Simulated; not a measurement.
A geometry optimisation was started from the structure below. SnCl3(CH3), start shape: square pyramidal with the centre at the apex.

```xyz
8

Sn     0.0000     0.8519     0.9262
Cl     2.2684     0.8519    -0.1316
Cl     0.0000     3.1203    -0.1316
Cl    -2.2684     0.8519    -0.1316
C      0.0000    -1.1717    -0.0175
H      0.0000    -1.9357     0.7599
H     -0.8898    -1.2844    -0.6369
H      0.8898    -1.2844    -0.6369
```
Charge 0, spin multiplicity 1.

**Question.** Where does a relaxation with B3LYP (VWN5)-D3(BJ)/def2-TZVP with def2 ECPs, restricted as run take it?

**Answer.** After 17 energy evaluations the energy has fallen by 82.2 kcal/mol and the intended bonds are there, in a shape that is tetrahedral. The end point (C3v): first-order saddle, 62i cm⁻¹. The lowest imaginary mode moves mainly H8, H6, H7. The symmetry of the start probably held the run here.
Pushed off the saddle, the structure relaxes by a further 0.24 kcal/mol and now the bonds are those of the previous point, in a shape that is tetrahedral (now against before: another conformation, Cl–Sn–C–H torsions 60° against 0/120°). The end point (C3v): minimum.

Final distances Sn1–Cl2 2.332 Å, Sn1–Cl3 2.332 Å, Sn1–Cl4 2.332 Å, Sn1–C5 2.134 Å; angles at Sn1 107, 107, 107, 112, 112, 112°.

Bonds are judged by distance (1.2 times the sum of covalent radii, 1.32 for bridging hydrogen, 1.5 where pieces are held stiffly; atoms across a flat four-ring of two O, N, S or halogen bridges, and doubly bridged s-block atoms, are not joined).

The first relaxation and Hessian took around 11 core-minutes (rough).
